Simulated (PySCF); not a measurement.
Electronic absorption of C5H5F3

Species: C5H5F3.
InChI=1S/C5H5F3/c6-3-1-2-5(8)4-7/h1-2,4H,3H2/b2-1+,5-4+

Computed with TDDFT CAM-B3LYP/def2-SVPD, vertical, gas phase, core orbitals frozen in the response in PySCF. One conformer (not necessarily the lowest) at the GFN2-xTB geometry, without solvent, vibrations or thermal averaging. Torsions of this conformer, `[F:1]/[CH:2]=[C:3]([F:4])\[CH:5]=[CH:6]\[CH2:7][F:8]`: C2–C3–C5–C6 180°, C5–C6–C7–F8 0°.

```csv
state,E (eV),λ (nm),f,symmetry,"main configurations (H = HOMO, L = LUMO)"
S1,5.67,218.5,0.730,A′,H→L (98%)
S2,6.64,186.6,0.0008,–,"H→L+1 (47%), H→L+4 (16%), H→L+3 (16%)"
S3,6.70,184.9,0.0027,A″,"H→L+2 (55%), H→L+1 (32%)"
S4,7.36,168.6,0.065,A′,H-1→L (89%)
S5,7.38,168.0,0.0025,A″,"H→L+3 (26%), H→L+2 (23%), H→L+4 (22%)"
S6,7.51,165.1,0.0046,A″,"H→L+4 (46%), H→L+3 (44%)"
S7,7.79,159.2,0.0015,–,"H-2→L (82%), H-4→L (13%)"
S8,8.16,151.9,0.0015,–,"H→L+6 (75%), H→L+7 (10%), H-1→L (8%)"
```

Triplets, Tamm–Dancoff:

| state | E (eV) | λ (nm) | main configurations (H = HOMO, L = LUMO) |
| --- | --- | --- | --- |
| T1 | 3.09 | 401.4 | H→L (94%) |
| T2 | 5.02 | 247.0 | H-1→L (64%), H→L+6 (20%) |
| T3 | 6.34 | 195.6 | H→L+2 (39%), H→L+4 (18%), H→L+3 (14%) |

The lowest singlet lies at 5.67 eV (219 nm, ultraviolet) and is strong; its leading configuration is HOMO→LUMO (98%). The lowest level is also the most intense of those listed (f = 0.730). Löwdin shares by element: HOMO carbon 74% or more (atoms not listed hold the other 26%); LUMO carbon 77% or more (atoms not listed hold the other 23%). Orbital energies (eV): HOMO-3 -12.05, HOMO-2 -11.69, HOMO-1 -10.57, HOMO -8.19, LUMO -0.17, LUMO+1 1.28, LUMO+2 1.65. Weighted by f, the mean energy of these states is 5.84 eV. The listed states span 2.49 eV, and the widest gap between neighbours is 0.97 eV (S1 to S2). No computed singlet lies in the visible range (380 to 750 nm); the lowest, at 219 nm, stands 2.41 eV above its violet end (3.26 eV); a Tamm–Dancoff triplet lies at 401 nm, without intensity as long as spin–orbit coupling is left out. Symmetry labels in Cs follow from the direction of the transition dipole and are given only for states with f of 0.002 or more. Only the lowest 8 singlets were computed, as vertical energies without vibronic structure.

On one thread of an Arm Neoverse N1, shared host, this took 87 s wall (with the writing of density and orbital grids) and 0.92 GiB of memory at its peak.
